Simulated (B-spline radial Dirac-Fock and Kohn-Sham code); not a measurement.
Subshell photoionisation cross sections of Pa⁵⁺ against photon energy

System: protactinium as Pa⁵⁺ in the configuration [Xe] 4f14 5d10 6s2 6p6.

The run's input, task.json:

```json
{"items": [{
  "Z": 91,
  "q": 5,
  "cfg": [[1, 0, 2], [2, 0, 2], [2, 1, 6], [3, 0, 2], [3, 1, 6], [3, 2, 10], [4, 0, 2], [4, 1, 6], [4, 2, 10], [4, 3, 14], [5, 0, 2], [5, 1, 6], [5, 2, 10], [6, 0, 2], [6, 1, 6]],
  "A": 231,
  "rrms": 5.6995,
  "do": ["binding", "quiet", "photo", "scan"],
  "hv": [32.5, 105.0, 1000, 1100.0, 1660.0, 2000, 2984.4, 6000, 13700.0, 25200.0, 25300.0, 30000, 59318.2, 80000, 100000, 118000.0]
}]}
```

Command: `python xray_run.py task.json out`

Model: a relativistic central-field model (Hartree-Slater potential of the initial state, Latter tail, multipole expansion of the photon field, Dirac-Fock thresholds). Program: a B-spline atomic structure program. Values are in kb; a dash marks an energy below the computed threshold. Values for outer subshells far above threshold carry numerical ripple of a few per cent.

```
hν (eV)     2s   2p3/2   3p3/2    3d3/2    4p3/2
   1100      –       –       –        –      152
   1660      –       –       –        –     93.6
   2000      –       –       –        –     72.1
 2984.4      –       –       –        –     38.2
   6000      –       –    40.1     48.2     10.5
  13700      –       –    6.85     3.70     1.71
  25200   3.63    7.78    1.48    0.462    0.375
  25300   3.60    7.69    1.47    0.455    0.371
  30000   2.64    4.69   0.927    0.248    0.235
59318.2  0.658   0.598   0.133   0.0206   0.0345
  80000  0.338   0.235  0.0546  0.00674   0.0142
 100000  0.202   0.116  0.0277  0.00293  0.00725
 118000  0.136  0.0688  0.0167  0.00158  0.00438
```

At 118000 eV the multipoles beyond E1 give 12.8 % of 2s, 38.1 % of 2p3/2, 36.8 % of 3p3/2, 57.1 % of 3d3/2, 36.5 % of 4p3/2.
